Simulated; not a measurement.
Stepwise reaction of `[CH3][SnH]([CH3])[NH2]` with methanol, as a gas-phase model of exchange steps in deposition or etching. ΔE in kJ/mol.

Program: an electronic-structure code. Geometries: PBE0-D4/def2-TZVP. ΔE: electronic, gas phase. CBS: MP2 limit from def2 TZ/QZ plus the TZ coupled-cluster correction, frozen cores. This one scheme is used for every species. Functionals use def2-TZVPP. B3LYP here is the variant with VWN-RPA as its local correlation; programs differ in this. Elements past krypton have def2 core potentials. For Sn outer-core shells are correlated without core-valence functions, which leaves a few kJ/mol of doubt a bond. One conformer a species, not always the lowest.

| step | reaction | PBE-D4 | B3LYP-D4 | ωB97M-V | CCSD(T)/CBS |
| --- | --- | --- | --- | --- | --- |
| 1 | `[CH3][SnH]([CH3])[NH2]` + CH₃OH → `C[O][SnH]([CH3])[NH2]` + CH₄ | -51.9 | -57.6 | -51.8 | -52.0 |

Question: Give the row of step 2, `C[O][SnH]([CH3])[NH2]` + CH₃OH → `C[O][SnH]([NH2])[O]C` + CH₄. (Estimate.)

Answer: Computed: 
```
step                                                        reaction  PBE-D4  B3LYP-D4  ωB97M-V  CCSD(T)/CBS
   2  `C[O][SnH]([CH3])[NH2]` + CH₃OH → `C[O][SnH]([NH2])[O]C` + CH₄   -40.5     -46.8    -41.3        -43.1
```

Question: By hand: ΔE of the 2 steps together at CCSD(T)/CBS.

Answer: (-52.0) + (-43.1) = -95.1 kJ/mol, or -47.5 kJ/mol a step.

In ΔE each step is higher than the one before. All are downhill at CCSD(T)/CBS. PBE-D4 differs from CCSD(T)/CBS by 0.1 to 2.6 kJ/mol a step. Only this route is followed, and other bonds may react first. Isolated molecules leave out the surface, adducts and barriers. Largest T1 diagnostic: 0.013.

Wall times of runs on species here (5 to 15 atoms): PBE0-D4/def2-TZVPP single point (5 runs), 0.25 to 6 s each on 2 to 4 threads, plus one NVIDIA H100 GPU for 2 of the runs; PBE0-D4/def2-TZVP vibrational analysis (3 runs), 1.7 s to 3.3 min each on 2 to 4 threads. They ran on AMD EPYC 7R13 or Arm Neoverse V1 (where recorded). Some hosts and some GPUs were shared, and the program was a development build.
